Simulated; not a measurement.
Task: All-electron atom: Bk II in [Rn] 5f9 7s1. Method: Dirac Kohn-Sham, PBE, spin-unpolarised, spherical densities, point nucleus; open shells are shared between the two j in proportion to 2j + 1; computed with a radial shooting solver on a logarithmic mesh with Libxc functionals. Some entries of the table are withheld. Estimate them.

| orbital | occ. | eigenvalue (hartree) | r(max) (bohr) |
|---|---|---|---|
| 1s1/2 | 2 | -4851.513 | 0.007332 |
| 2s1/2 | 2 | -924.8360 | 0.04463 |
| 2p1/2 | 2 | -892.8436 | 0.03137 |
| 2p3/2 | 4 | -709.0025 | 0.04098 |
| 3s1/2 | 2 | -237.4911 | 0.1264 |
| 3p1/2 | 2 | (1) | 0.1167 |
| 3p3/2 | 4 | (2) | 0.1356 |
| 3d3/2 | 4 | -157.8385 | (3) |
| 3d5/2 | 6 | -149.4115 | (4) |
| 4s1/2 | 2 | -62.49449 | 0.2806 |
| 4p1/2 | 2 | -55.89432 | 0.2762 |
| 4p3/2 | 4 | -44.39798 | 0.3123 |
| 4d3/2 | 4 | -34.09929 | 0.2993 |
| 4d5/2 | 6 | -32.02913 | 0.3094 |
| 4f5/2 | 6 | -18.46486 | 0.2599 |
| 4f7/2 | 8 | -17.90166 | 0.2643 |
| 5s1/2 | 2 | -14.33807 | 0.5750 |
| 5p1/2 | 2 | -11.67976 | 0.5887 |
| 5p3/2 | 4 | -8.79004 | 0.6617 |
| 5d3/2 | 4 | -4.93382 | 0.7052 |
| 5d5/2 | 6 | -4.50449 | 0.7284 |
| 6s1/2 | 2 | -2.23067 | 1.214 |
| 6p1/2 | 2 | -1.45612 | 1.321 |
| 6p3/2 | 4 | -1.01045 | 1.534 |
| 5f5/2 | 3.85714 | (5) | 0.8894 |
| 5f7/2 | 5.14286 | (6) | 0.9083 |
| 7s1/2 | 1 | -0.34025 | 3.156 |

Result: 
(1) 3p1/2 eigenvalue (hartree): -223.0315
(2) 3p3/2 eigenvalue (hartree): -180.0759
(3) 3d3/2 r(max) (bohr): 0.1039
(4) 3d5/2 r(max) (bohr): 0.1088
(5) 5f5/2 eigenvalue (hartree): -0.39597
(6) 5f7/2 eigenvalue (hartree): -0.34236

Timing: the run behind this took 0.21 s of wall time on one thread (processor not recorded).
